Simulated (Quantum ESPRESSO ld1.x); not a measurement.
Species: the uranium ion U68+. Configuration: [Ar] 3d6. All-electron calculation, scalar-relativistic Kohn-Sham, LDA (Slater exchange, Perdew-Zunger correlation), spin-polarised, spherical densities, point nucleus; open shells are filled with parallel spins first. Program: ld1.x of Quantum ESPRESSO 7.5.

Radial electron density D(r) = 4 pi r^2 rho(r):

r (bohr)  D(r) (e/bohr)  spin D(r)
0.001244          29.18   -0.00113
0.001568          38.70   -0.00148
0.001994          50.96   -0.00192
0.002514          65.15   -0.00240
0.003171          81.19   -0.00292
0.004031          98.59   -0.00340
0.005083          114.3   -0.00368
0.006411          126.3   -0.00344
0.00815           132.0   -0.00165
0.01028           129.9    0.00460
0.01296           122.2     0.0248
0.01648           115.1     0.0913
0.02078           118.1      0.283
0.02642           136.3      0.835
0.03331           160.4       2.17
0.04201           171.0       5.10
0.05341           152.7       10.8
0.06735           120.0       19.2
0.08494           105.4       28.4
0.108             116.6       33.3
0.1362            115.4       29.0
0.1717            77.75       17.6
0.2183            29.96       6.54
0.2753            6.270       1.40
0.35             0.5512      0.134
0.4414          0.01994    0.00545
0.5567        0.0002211  0.0000700

D(r) has 3 maxima, at r = 0.00855, 0.0410, 0.121 bohr, and minima at 0.0176, 0.0843 bohr, inside which lie 1.86, 11.05 electrons.

Run time: the calculation behind this needed 0.69 s (wall time) on one thread (processor not recorded).
